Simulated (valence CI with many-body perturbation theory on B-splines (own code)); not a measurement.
# Forbidden lines of Es26+

Level of theory: valence CI with perturbative core correlation (CI+MBPT): five valence electrons over a frozen Dirac-Fock core [Xe] 4f14, a basis of 7 s, 7 p, 8 d, 6 f, 4 g, 1 h functions for each j, with the one-electron correlation potential Σ1, the two-electron term Σ2, the three-electron term Σ3, Breit, model QED; selected CI, second order for the rest, scaled by the run's own slope (own B-spline code, finite nucleus).

The last digits are not significant, and no measured levels were compared; by estimate large intervals hold to a few tenths of a per cent, small ones and those within an open d or f shell to about a per cent. Among the levels kept, up to 460 cm⁻¹ of a level comes from second order outside the variational space, and about a tenth of that is noise between levels of different J, which matters for small intervals. Excitations out of the core, of the other parity, are not computed and may begin above about 94.8 eV (a cautious bound); beyond it only levels of the ground parity were kept, without lifetimes.

Lines 1 to 50 of 120 in falling wavelength, among levels below 764370 cm⁻¹, chosen from the decays that carry over 1 % of a level's rate. Wavelengths and rates use the calculated energies. Electric multipoles are in the length gauge, E1 and E2 with the static RPA response of the core. Weak lines are less certain than strong ones. Lines between different terms over intervals too small for the method are left out, as are lines whose strength nearly cancels. Branching is blank where the lifetime is uncertain.

Levels are named by their leading jj configuration (3d3/2^4 stands for four electrons in 3d with j = 3/2), which in mixed levels can hold well under half, so a name can repeat and another be missing. Letters in brackets count levels of one name in rising energy.

| λ vac (Å) | Upper | Lower | Type | A (s⁻¹) | Branch % |
| --- | --- | --- | --- | --- | --- |
| 16680 | (5d3/2^3 5d5/2^2) J=11/2 | (5d3/2^3 5d5/2^2) J=7/2 [a] | E2 | 4.24e-07 |  |
| 12160 | (5d3/2^3 5d5/2^2) J=9/2 | (5d3/2^3 5d5/2^2) J=11/2 | M1 | 4.49e+00 | 6.1 |
| 7033 | (5d3/2^3 5d5/2^2) J=9/2 | (5d3/2^3 5d5/2^2) J=7/2 [a] | M1 | 2.76e+01 | 37.4 |
| 5713 | (5d3/2^3 5d5/2^2) J=5/2 [b] | (5d3/2^3 5d5/2^2) J=3/2 [a] | M1 | 3.99e+01 | 2.3 |
| 4222 | (5d3/2^3 5d5/2^2) J=1/2 | (5d3/2^3 5d5/2^2) J=3/2 [a] | M1 | 2.89e+02 | 70.9 |
| 3393 | (5d3/2^3 5d5/2^2) J=7/2 [b] | (5d3/2^3 5d5/2^2) J=7/2 [a] | M1 | 4.79e+01 | 4.5 |
| 2709 | (5d3/2^2 5d5/2^3) J=9/2 [c] | (5d3/2^2 5d5/2^3) J=9/2 [b] | M1 | 3.06e+02 | 1.5 |
| 2381 | (5d3/2^3 5d5/2^2) J=3/2 [b] | (5d3/2^3 5d5/2^2) J=5/2 [b] | M1 | 1.34e+02 | 2.3 |
| 2243 | (5d3/2^3 5d5/2^2) J=5/2 [b] | (5d3/2^3 5d5/2^2) J=5/2 [a] | M1 | 6.76e+02 | 39.1 |
| 2218 | (5d3/2^2 5d5/2^3) J=3/2 [c] | (5d3/2^2 5d5/2^3) J=1/2 [b] | M1 | 2.31e+02 | 1.0 |
| 1733 | (5d3/2^2 5d5/2^3) J=3/2 [c] | (5d3/2^2 5d5/2^3) J=5/2 [c] | M1 | 6.44e+02 | 2.9 |
| 1681 | (5d3/2^3 5d5/2^2) J=3/2 [b] | (5d3/2^3 5d5/2^2) J=3/2 [a] | M1 | 3.98e+02 | 6.9 |
| 1299 | (5d3/2^2 5d5/2^3) J=1/2 [a] | (5d3/2^3 5d5/2^2) J=3/2 [b] | M1 | 3.29e+03 | 4.8 |
| 1214 | (5d3/2^2 5d5/2^3) J=3/2 [a] | (5d3/2^3 5d5/2^2) J=3/2 [b] | M1 | 1.68e+03 | 1.7 |
| 1192 | (5d3/2^2 5d5/2^3) J=5/2 [b] | (5d3/2^3 5d5/2^2) J=3/2 [b] | M1 | 2.14e+03 | 3.9 |
| 1176 | (5d3/2^2 5d5/2^3) J=5/2 [d] | (5d3/2^2 5d5/2^3) J=5/2 [b] | M1 | 1.28e+03 | 3.2 |
| 1155 | (5d3/2^3 5d5/2^2) J=3/2 [b] | (5d3/2^3 5d5/2^2) J=5/2 [a] | M1 | 3.23e+02 | 5.6 |
| 972.9 | (5d3/2^2 5d5/2^3) J=5/2 [c] | (5d3/2^3 5d5/2^2) J=3/2 [b] | M1 | 1.19e+04 | 17.5 |
| 960.8 | (5d3/2^2 5d5/2^3) J=9/2 [a] | (5d3/2^3 5d5/2^2) J=7/2 [b] | M1 | 4.93e+03 | 13.2 |
| 957.7 | (5d3/2^2 5d5/2^3) J=5/2 [d] | (5d3/2^2 5d5/2^3) J=7/2 [a] | M1 | 1.84e+03 | 4.6 |
| 939.0 | (5d3/2^2 5d5/2^3) J=7/2 [a] | (5d3/2^3 5d5/2^2) J=5/2 [b] | M1 | 8.69e+03 | 15.7 |
| 937.4 | (5d3/2^2 5d5/2^3) J=5/2 [a] | (5d3/2^3 5d5/2^2) J=3/2 [a] | M1 | 1.89e+03 | 1.9 |
| 912.7 | (5d3/2^2 5d5/2^3) J=5/2 [a] | (5d3/2^3 5d5/2^2) J=7/2 [a] | M1 | 6.48e+03 | 6.5 |
| 909.6 | (5d3/2 5d5/2^4) J=3/2 [a] | (5d3/2^2 5d5/2^3) J=1/2 [b] | M1 | 1.62e+03 | 1.2 |
| 901.8 | (5d3/2^3 5d5/2^2) J=5/2 [a] | (5d3/2^4 5d5/2) J=5/2 | M1 | 4.59e+04 | 100.0 |
| 887.5 | (5d3/2^2 5d5/2^3) J=7/2 [a] | (5d3/2^3 5d5/2^2) J=9/2 | M1 | 1.24e+04 | 22.4 |
| 886.4 | (5d3/2^2 5d5/2^3) J=1/2 [a] | (5d3/2^3 5d5/2^2) J=1/2 | M1 | 2.00e+04 | 28.9 |
| 866.4 | (5d3/2^2 5d5/2^3) J=1/2 [b] | (5d3/2^3 5d5/2^2) J=3/2 [b] | M1 | 1.25e+03 | 2.4 |
| 856.6 | (5d3/2^2 5d5/2^3) J=11/2 | (5d3/2^3 5d5/2^2) J=9/2 | M1 | 5.50e+03 | 14.7 |
| 856.1 | (5d3/2^2 5d5/2^3) J=5/2 [b] | (5d3/2^3 5d5/2^2) J=7/2 [b] | M1 | 5.94e+03 | 10.9 |
| 849.5 | (5d3/2 5d5/2^4) J=7/2 [a] | (5d3/2^2 5d5/2^3) J=5/2 [c] | M1 | 8.93e+03 | 8.2 |
| 846.2 | (5d3/2^2 5d5/2^3) J=3/2 [a] | (5d3/2^3 5d5/2^2) J=1/2 | M1 | 4.39e+03 | 4.4 |
| 838.0 | (5d3/2^2 5d5/2^3) J=9/2 [a] | (5d3/2^3 5d5/2^2) J=9/2 | M1 | 4.22e+02 | 1.1 |
| 833.2 | (5d3/2 5d5/2^4) J=5/2 [a] | (5d3/2^2 5d5/2^3) J=3/2 [a] | M1 | 1.08e+04 | 6.8 |
| 830.7 | (5d3/2 5d5/2^4) J=9/2 | (5d3/2^2 5d5/2^3) J=7/2 [c] | M1 | 7.47e+03 | 9.7 |
| 815.9 | (5d3/2 5d5/2^4) J=3/2 [a] | (5d3/2^2 5d5/2^3) J=5/2 [c] | M1 | 9.71e+03 | 7.2 |
| 811.7 | (5d3/2 5d5/2^4) J=7/2 [a] | (5d3/2^2 5d5/2^3) J=9/2 [b] | M1 | 8.24e+03 | 7.6 |
| 804.2 | (5d3/2^2 5d5/2^3) J=3/2 [a] | (5d3/2^3 5d5/2^2) J=5/2 [b] | M1 | 1.70e+04 | 17.1 |
| 800.2 | (5d3/2^2 5d5/2^3) J=11/2 | (5d3/2^3 5d5/2^2) J=11/2 | M1 | 3.20e+04 | 85.3 |
| 794.3 | (5d3/2^2 5d5/2^3) J=5/2 [b] | (5d3/2^3 5d5/2^2) J=5/2 [b] | M1 | 1.99e+04 | 36.7 |
| 788.0 | (5d3/2^2 5d5/2^3) J=7/2 [a] | (5d3/2^3 5d5/2^2) J=7/2 [a] | M1 | 2.01e+04 | 36.3 |
| 784.0 | (5d3/2^2 5d5/2^3) J=9/2 [a] | (5d3/2^3 5d5/2^2) J=11/2 | M1 | 1.24e+04 | 33.3 |
| 771.9 | (5d3/2 5d5/2^4) J=11/2 | (5d3/2^2 5d5/2^3) J=9/2 [b] | M1 | 7.60e+03 | 8.7 |
| 768.0 | (5d3/2^2 5d5/2^3) J=9/2 [b] | (5d3/2^3 5d5/2^2) J=7/2 [b] | M1 | 5.77e+03 | 8.7 |
| 749.5 | (5d3/2^2 5d5/2^3) J=7/2 [b] | (5d3/2^3 5d5/2^2) J=7/2 [b] | M1 | 6.55e+03 | 33.4 |
| 748.8 | (5d3/2^2 5d5/2^3) J=9/2 [a] | (5d3/2^3 5d5/2^2) J=7/2 [a] | M1 | 1.94e+04 | 52.0 |
| 747.6 | (5d3/2^2 5d5/2^3) J=5/2 [a] | (5d3/2^3 5d5/2^2) J=5/2 [a] | M1 | 9.14e+04 | 91.3 |
| 740.3 | (5d3/2^3 5d5/2^2) J=7/2 [a] | (5d3/2^4 5d5/2) J=5/2 | M1 | 2.30e+04 | 99.2 |
| 736.9 | (5d3/2^2 5d5/2^3) J=5/2 [c] | (5d3/2^3 5d5/2^2) J=7/2 [b] | M1 | 1.91e+04 | 28.0 |
| 732.6 | (5d3/2^2 5d5/2^3) J=1/2 [a] | (5d3/2^3 5d5/2^2) J=3/2 [a] | M1 | 4.57e+04 | 66.2 |

Cost: the run behind this took 39 min (wall time) on one thread of Arm Neoverse N1. The host was shared with other jobs.
